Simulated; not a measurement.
C15H15Br3CrN3⁻, that is fac-CrBr3(py)3 with one electron more. Total charge -1; triplet. Geometry PBE-D4/def2-SVP, that of the neutral quartet; atoms count from 1.

```tsv
atom	x (Å)	y (Å)	z (Å)
Cr1	0.042	1.828	0.101
Br2	-0.284	3.341	-1.783
N3	0.331	0.340	1.617
C4	0.284	-0.981	1.340
C5	0.491	-1.965	2.312
C6	0.758	-1.563	3.629
C7	0.804	-0.192	3.916
C8	0.585	0.732	2.887
H9	0.071	-1.252	0.295
H10	0.442	-3.027	2.031
H11	0.929	-2.310	4.419
H12	1.008	0.174	4.933
H13	0.608	1.819	3.051
Br14	-1.463	3.029	1.607
N15	1.415	0.636	-1.105
C16	1.247	0.450	-2.431
C17	2.142	-0.292	-3.212
C18	3.269	-0.856	-2.603
C19	3.460	-0.642	-1.231
C20	2.518	0.111	-0.523
H21	0.390	0.971	-2.881
H22	1.953	-0.404	-4.290
H23	3.997	-1.438	-3.190
H24	4.340	-1.039	-0.704
H25	2.659	0.349	0.541
Br26	2.018	3.003	0.936
N27	-1.725	0.688	-0.501
C28	-2.502	0.131	0.458
C29	-3.677	-0.568	0.168
C30	-4.087	-0.689	-1.167
C31	-3.301	-0.088	-2.158
C32	-2.137	0.594	-1.782
H33	-2.181	0.298	1.495
H34	-4.268	-0.995	0.991
H35	-5.013	-1.224	-1.428
H36	-3.587	-0.123	-3.220
H37	-1.536	1.152	-2.517
```

Single mean-field runs in def2-TZVP are fitted with def2-universal-jkfit. The charge -1 triplet is spin-contaminated (final ⟨S²⟩ up to 2.83, 2.00 for a pure state). The highest occupied level of the charge -1 triplet lies above zero (up to 0.10 eV). Its loss leaves the charge 0 quartet, which lies 1.06 eV higher (vertical, at PBE0-D4/def2-TZVP), but this difference is unsure: the triplet itself is doubtful (⟨S²⟩ 2.83, where a pure state has 2.00).

**Question.** Estimate the Mulliken populations of the heavy atoms from the PBE0/def2-TZVP orbitals of the program.

**Answer.** 
| atom | charge (e) | spin (α − β) | d electrons |
| --- | --- | --- | --- |
| Cr1 | 0.02 | 3.13 | 4.74 |
| Br2 | -0.39 | -0.04 | – |
| N3 | -0.16 | -0.14 | – |
| C4 | -0.08 | -0.09 | – |
| C5 | -0.09 | 0.04 | – |
| C6 | -0.16 | -0.15 | – |
| C7 | -0.11 | 0.01 | – |
| C8 | 0.01 | -0.04 | – |
| Br14 | -0.40 | -0.04 | – |
| N15 | -0.06 | -0.11 | – |
| C16 | 0.01 | -0.04 | – |
| C17 | -0.15 | 0.02 | – |
| C18 | -0.13 | -0.10 | – |
| C19 | -0.13 | 0.01 | – |
| C20 | 0.00 | -0.04 | – |
| Br26 | -0.41 | -0.05 | – |
| N27 | -0.08 | -0.16 | – |
| C28 | -0.01 | -0.09 | – |
| C29 | -0.14 | 0.04 | – |
| C30 | -0.15 | -0.18 | – |
| C31 | -0.16 | 0.03 | – |
| C32 | -0.02 | -0.07 | – |
Mulliken values and Mayer orders depend strongly on the basis.

**Question.** Where does the spin sit?

**Answer.** Summed by element: Cr 3.13, Br -0.13, N -0.42, C -0.65, H 0.06, of 2 unpaired in all. Largest on single atoms: Cr1 3.13, C30 -0.18, N27 -0.16.

**Question.** And the Mayer bond orders between bonded heavy atoms (over 0.3)?

**Answer.** Cr1–Br2 0.96 (2.44 Å); Cr1–N3 0.49 (2.14 Å); Cr1–Br14 0.98 (2.44 Å); Cr1–N15 0.45 (2.18 Å); Cr1–Br26 0.96 (2.45 Å); Cr1–N27 0.50 (2.19 Å); N3–C4 1.27 (1.35 Å); N3–C8 1.30 (1.35 Å); C4–C5 1.46 (1.40 Å); C5–C6 1.38 (1.40 Å); C6–C7 1.36 (1.40 Å); C7–C8 1.46 (1.40 Å); N15–C16 1.34 (1.35 Å); N15–C20 1.30 (1.35 Å); C16–C17 1.47 (1.40 Å); C17–C18 1.41 (1.40 Å); C18–C19 1.39 (1.40 Å); C19–C20 1.47 (1.40 Å); N27–C28 1.26 (1.35 Å); N27–C32 1.31 (1.35 Å); C28–C29 1.49 (1.40 Å); C29–C30 1.38 (1.40 Å); C30–C31 1.38 (1.40 Å); C31–C32 1.51 (1.40 Å).
